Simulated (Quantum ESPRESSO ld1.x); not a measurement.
The numbers below are computed, except where a source is named.
Question: The table gives one normalised radial function P(r) = r R(r) (large component) of Fm59+ in [Kr] 4d5 (r in bohr). Level of theory: Dirac Kohn-Sham, PBEsol, spin-unpolarised, spherical densities, point nucleus; open shells are shared between the two j in proportion to 2j + 1 (ld1.x of Quantum ESPRESSO 7.5).

r,P
0.001849,0.0483
0.002085,0.0597
0.00235,0.0736
0.00265,0.0907
0.002988,0.1114
0.003369,0.1366
0.003798,0.1671
0.004249,0.2011
0.00479,0.2445
0.005401,0.2963
0.00609,0.3574
0.006866,0.4292
0.007741,0.5127
0.008728,0.6087
0.009763,0.7100
0.01101,0.8310
0.01241,0.9638
0.01399,1.1063
0.01578,1.2547
0.01779,1.4031
0.02006,1.5433
0.02243,1.6573
0.02529,1.7486
0.02852,1.7924
0.03216,1.7713
0.03626,1.6675
0.04088,1.4651
0.04609,1.1533
0.05155,0.7608
0.05812,0.2399
0.06554,-0.3625
0.07389,-1.0082
0.08331,-1.6451
0.09393,-2.2117
0.1059,-2.6462
0.1185,-2.8874
0.1336,-2.9416
0.1506,-2.7851
0.1698,-2.4509
0.1914,-1.9995
0.2159,-1.5054
0.2434,-1.0394
0.2722,-0.6754
0.3069,-0.3848
0.3461,-0.1954
0.3902,-0.0873
0.4399,-0.0338
0.496,-0.0111
0.5592,-0.0031
0.6255,-0.0008
0.7053,-0.0001
0.7952,0.0000
0.8966,0.0000

Which n and l does it have? It may be an empty orbital.

Answer: n = 3, l = 1: the number of nodes gives n - l - 1 = 1, the rise at small r points to l (this Dirac orbital starts as r^gamma with gamma = sqrt((l + 1)^2 - (Z/c)^2) = 1.86; the j = 3/2 orbital of l + 1 starts with the same power, but with a smaller coefficient, and then steepens), and the extent must fit the shell. The curve is that of 3p3/2; the two j differ most near the nucleus, where j = l - 1/2 has the larger amplitude, and in heavy atoms j = l - 1/2 is also the more compact. 3p3/2: eigenvalue -8537.5 eV, 1 radial node at r = 0.0611 bohr, <r> = 0.139 bohr, 90 % of the charge inside 0.208 bohr.

Run time: the run behind this took 0.72 s of wall time on one thread (processor not recorded).
